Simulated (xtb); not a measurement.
xtb input:

```bash
xtb mol.xyz --gfn 2 --sp --chrg 1 --uhf 1
```
mol.xyz:
```
3

Zn     0.00000000     0.00000000     0.00000000
H      0.00000000     0.00000000     1.65578858
H     -0.00000000    -0.00000000    -1.65578858
```

**Question.** Predict the final energy.

**Answer.** -1.00352 Eh (GFN2-xTB).
